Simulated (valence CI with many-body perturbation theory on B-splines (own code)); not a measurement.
## E1 transitions of Lv110+

Calculated by valence CI with perturbative core correlation (CI+MBPT): four valence electrons over a frozen Dirac-Fock core [He], radial functions for each j: 11 s, 11 p, 9 d, 7 f, 5 g, 2 h, 1 i, with the one-electron correlation potential Σ1 (screened to all orders), the two-electron term Σ2, the three-electron term Σ3, Breit, model QED; selected single and double excitations, second order for the rest (own B-spline code, finite nucleus).

The last digits are not significant, and no measured levels were compared; by estimate large intervals hold to a few tenths of a per cent, small ones and those within an open d or f shell to about a per cent. Among the levels kept, up to 300 cm⁻¹ of a level comes from second order outside the variational space, and about a tenth of that is noise between levels of different J, which matters for small intervals. The start configuration was taken from a lighter ion of the sequence.

Lines 1 to 50 of 237 in falling wavelength, among levels below 46069 eV, chosen from the strongest by gf and those to the six lowest levels. Wavelengths and rates use the calculated energies. Electric multipoles are in the length gauge, E1 and E2 with the static RPA response of the core. Weak lines are less certain than strong ones. Lines between different terms over intervals too small for the method are left out, as are lines whose strength nearly cancels. The highest levels of a list are the least certain.

Levels are named by their leading jj configuration (3d3/2^4 stands for four electrons in 3d with j = 3/2), which in mixed levels can hold well under half, so a name can repeat and another be missing. Letters in brackets count levels of one name in rising energy.

| λ vac (nm) | Upper | Lower | A (s⁻¹) | log gf | Branch % |
| --- | --- | --- | --- | --- | --- |
| 47.99 | (2s 2p1/2^2 4p1/2) J=1 | (2s 2p1/2^2 4s) J=0 | 5.62e+07 | -2.23 | 0.0 |
| 30.47 | (2s 2p1/2^2 3p1/2) J=1 | (2s 2p1/2^2 3s) J=0 | 4.83e+07 | -2.70 | 0.0 |
| 27.92 | (2s^2 2p1/2 4p1/2) J=1 | (2s^2 2p1/2 4s) J=1 | 5.74e+08 | -1.70 | 0.0 |
| 26.06 | (2s^2 2p1/2 4p1/2) J=1 | (2s^2 2p1/2 4s) J=0 | 3.53e+08 | -1.97 | 0.0 |
| 24.16 | (2s 2p1/2^2 4p1/2) J=0 | (2s 2p1/2^2 4s) J=1 | 1.35e+09 | -1.93 | 0.0 |
| 23.24 | (2s 2p1/2^2 4p1/2) J=1 | (2s 2p1/2^2 4s) J=1 | 1.02e+09 | -1.61 | 0.0 |
| 14.69 | (2s^2 2p1/2 4p1/2) J=0 | (2s^2 2p1/2 4s) J=1 | 6.12e+09 | -1.70 | 0.0 |
| 12.86 | (2s 2p1/2^2 3d3/2) J=2 | (2s 2p1/2^2 3p3/2) J=1 | 4.32e+07 | -3.27 | 0.0 |
| 12.69 | (2s 2p1/2^2 3d3/2) J=1 | (2s 2p1/2^2 3p3/2) J=1 | 3.87e+08 | -2.55 | 0.0 |
| 11.36 | (2s^2 2p1/2 3d3/2) J=2 | (2s^2 2p1/2 3p3/2) J=1 | 6.42e+07 | -3.21 | 0.0 |
| 10.90 | (2s^2 2p1/2 3d3/2) J=2 | (2s^2 2p1/2 3p3/2) J=2 | 6.24e+08 | -2.26 | 0.0 |
| 10.70 | (2s 2p1/2^2 3d3/2) J=2 | (2s 2p1/2^2 3p3/2) J=2 | 6.96e+08 | -2.22 | 0.0 |
| 10.58 | (2s 2p1/2^2 3d3/2) J=1 | (2s 2p1/2^2 3p3/2) J=2 | 1.25e+08 | -3.20 | 0.0 |
| 10.44 | (2s^2 2p1/2 3p1/2) J=1 | (2s^2 2p1/2 3s) J=1 | 2.72e+09 | -1.87 | 0.0 |
| 10.40 | (2s^2 2p1/2 3p1/2) J=1 | (2s^2 2p1/2 3s) J=0 | 1.39e+09 | -2.17 | 0.0 |
| 9.263 | (2s^2 2p1/2 3d3/2) J=1 | (2s^2 2p1/2 3p3/2) J=1 | 9.18e+08 | -2.45 | 0.0 |
| 8.956 | (2s^2 2p1/2 3d3/2) J=1 | (2s^2 2p1/2 3p3/2) J=2 | 1.57e+08 | -3.25 | 0.0 |
| 8.501 | (2s 2p1/2^2 3p1/2) J=1 | (2s 2p1/2^2 3s) J=1 | 5.54e+09 | -1.74 | 0.0 |
| 7.815 | (2s 2p1/2^2 3p1/2) J=0 | (2s 2p1/2^2 3s) J=1 | 1.04e+10 | -2.02 | 0.0 |
| 4.836 | (2s^2 2p1/2 3p1/2) J=0 | (2s^2 2p1/2 3s) J=1 | 4.90e+10 | -1.76 | 0.0 |
| 3.952 | (2s 2p1/2 2p3/2^2) J=2 [a] | (2s^2 2p3/2^2) J=2 | 1.58e+09 | -2.73 | 0.0 |
| 3.608 | (2s 2p1/2 2p3/2^2) J=3 | (2s^2 2p3/2^2) J=2 | 6.44e+09 | -2.06 | 0.0 |
| 3.537 | (2s 2p1/2^2 3p1/2) J=1 | (2s^2 2p1/2 3p1/2) J=0 | 8.46e+09 | -2.32 | 0.0 |
| 3.245 | (2p1/2 2p3/2^3) J=1 | (2s 2p3/2^3) J=1 | 2.93e+09 | -2.86 | 0.0 |
| 3.196 | (2p1/2 2p3/2^3) J=2 | (2s 2p3/2^3) J=1 | 9.19e+09 | -2.15 | 0.0 |
| 2.926 | (2s 2p1/2^2 4p1/2) J=1 | (2s^2 2p1/2 4p1/2) J=0 | 8.40e+09 | -2.49 | 0.0 |
| 2.888 | (2s 2p1/2 2p3/2^2) J=1 [a] | (2s^2 2p3/2^2) J=0 | 6.20e+09 | -2.63 | 0.0 |
| 2.876 | (2s 2p1/2 2p3/2^2) J=1 [b] | (2s^2 2p3/2^2) J=0 | 6.33e+09 | -2.63 | 0.0 |
| 2.808 | (2s 2p1/2^2 3d3/2) J=2 | (2s^2 2p1/2 3d3/2) J=1 | 1.30e+10 | -2.11 | 0.0 |
| 2.800 | (2s 2p1/2^2 3d3/2) J=1 | (2s^2 2p1/2 3d3/2) J=1 | 2.67e+09 | -3.03 | 0.0 |
| 2.764 | (2s 2p1/2^2 3d5/2) J=3 | (2s^2 2p1/2 3d5/2) J=2 | 2.00e+10 | -1.80 | 0.0 |
| 2.763 | (2s 2p1/2^2 3d5/2) J=3 | (2s^2 2p1/2 3d5/2) J=3 | 1.21e+10 | -2.01 | 0.0 |
| 2.726 | (2s 2p1/2^2 4s) J=1 | (2s^2 2p1/2 4s) J=1 | 1.64e+10 | -2.26 | 0.0 |
| 2.707 | (2s 2p1/2^2 4s) J=1 | (2s^2 2p1/2 4s) J=0 | 3.88e+09 | -2.89 | 0.0 |
| 2.698 | (2s 2p1/2^2 3p3/2) J=2 | (2s^2 2p1/2 3p3/2) J=1 | 1.16e+10 | -2.20 | 0.0 |
| 2.689 | (2s 2p1/2^2 3s) J=1 | (2s^2 2p1/2 3s) J=1 | 1.84e+10 | -2.22 | 0.0 |
| 2.687 | (2s 2p1/2^2 3s) J=1 | (2s^2 2p1/2 3s) J=0 | 4.46e+09 | -2.84 | 0.0 |
| 2.685 | (2s 2p1/2^2 4p1/2) J=0 | (2s^2 2p1/2 4p1/2) J=1 | 4.48e+10 | -2.32 | 0.0 |
| 2.673 | (2s 2p1/2^2 4p1/2) J=1 | (2s^2 2p1/2 4p1/2) J=1 | 1.81e+10 | -2.23 | 0.0 |
| 2.671 | (2s 2p1/2^2 3p3/2) J=2 | (2s^2 2p1/2 3p3/2) J=2 | 1.40e+10 | -2.13 | 0.0 |
| 2.659 | (2s 2p1/2^2 3d3/2) J=2 | (2s^2 2p1/2 3d3/2) J=2 | 1.45e+10 | -2.11 | 0.0 |
| 2.652 | (2s 2p1/2^2 3d3/2) J=1 | (2s^2 2p1/2 3d3/2) J=2 | 2.76e+10 | -2.06 | 0.0 |
| 2.618 | (2s 2p1/2^2 3d5/2) J=2 | (2s^2 2p1/2 3d5/2) J=2 | 5.81e+09 | -2.53 | 0.0 |
| 2.617 | (2s 2p1/2^2 3d5/2) J=2 | (2s^2 2p1/2 3d5/2) J=3 | 2.77e+10 | -1.85 | 0.0 |
| 2.588 | (2s 2p1/2^2 3p3/2) J=1 | (2s^2 2p1/2 3p3/2) J=1 | 6.61e+09 | -2.70 | 0.0 |
| 2.571 | (2s 2p1/2^2 2p3/2) J=2 | (2s^2 2p1/2 2p3/2) J=2 | 1.71e+10 | -2.07 | 8.7 |
| 2.570 | (2s 2p1/2^2 4s) J=0 | (2s^2 2p1/2 4s) J=1 | 2.39e+10 | -2.63 | 0.0 |
| 2.564 | (2s 2p1/2^2 3p3/2) J=1 | (2s^2 2p1/2 3p3/2) J=2 | 2.93e+10 | -2.06 | 0.0 |
| 2.540 | (2s 2p1/2^2 3p1/2) J=1 | (2s^2 2p1/2 3p1/2) J=1 | 2.26e+10 | -2.18 | 0.0 |
| 2.539 | (2s 2p1/2^2 2p3/2) J=2 | (2s^2 2p1/2 2p3/2) J=1 | 1.82e+10 | -2.06 | 9.2 |

Timing: the run behind this needed 2.5 min of wall time on one thread of Arm Neoverse V2. The host was shared, so the time is rough.
